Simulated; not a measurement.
All-electron atom: the protactinium ion Pa47+ in [Kr] 4d8 (the NIST ground configuration). Method: Dirac Kohn-Sham, PBE, spin-unpolarised, spherical densities, point nucleus; open shells are shared between the two j in proportion to 2j + 1; computed with a radial shooting solver on a logarithmic mesh with Libxc functionals.

Normalised radial functions P(r) = r R(r) (large component), r in bohr:

```
   r/bohr * 4p3/2, o 4d5/2 (the largest magnitude, 2.08, reaches the edge; | marks zero, & curves that meet)
0.0005514                             &
0.0006267                             &
0.0007122                             &
0.0008095                             &
0.0009127                             &
 0.001037                             &
 0.001179                             &
  0.00134                             &
 0.001523                             &
 0.001731                             &
 0.001967                             &
 0.002236                             &
 0.002521                             &
 0.002865                             o*
 0.003256                             o*
 0.003701                             o*
 0.004207                             o*
 0.004781                             o*
 0.005434                             o *
 0.006176                             o *
 0.006963                             o  *
 0.007914                             o  *
 0.008995                             o   *
  0.01022                             o   *
  0.01162                             o    *
  0.01321                             |o    *
  0.01501                             |o     *
  0.01706                             |o      *
  0.01923                             | o      *
  0.02186                             | o       *
  0.02484                             |  o       *
  0.02824                             |   o       *
  0.03209                             |    o      *
  0.03648                             |     o     *
  0.04146                             |       o *
  0.04712                             |       *o
  0.05312                             |     *    o
  0.06038                             | *          o
  0.06862                          *  |              o
  0.07799                      *      |               o
  0.08864                 *           |                o
   0.1007              *              |               o
   0.1145            *                |             o
   0.1301             *               |          o
   0.1467                *            |     o
   0.1668                       *    o|
   0.1895                     o       | *
   0.2154              o              |          *
   0.2448        o                    |                  *
   0.2783    o                        |                        *
   0.3163   o                         |                          *
   0.3595    o                        |                         *
   0.4053        o                    |                     *
   0.4606             o               |               *
   0.5236                  o          |          *
    0.595                       o     |     *
   0.6763                          o  |  *
   0.7686                            o|*
   0.8736                            o*
   0.9929                             &
    1.119                             &
    1.272                             &
    1.446                             &
    1.644                             &
```

4p3/2: eigenvalue -2877.7 eV, 2 radial nodes at r = 0.0638, 0.184 bohr, <r> = 0.327 bohr, 90 % of the charge inside 0.468 bohr. 4d5/2: eigenvalue -2590.6 eV, 1 radial node at r = 0.164 bohr, <r> = 0.323 bohr, 90 % of the charge inside 0.470 bohr.

Timing: the run behind this took 0.13 s of wall time on one thread (processor not recorded).
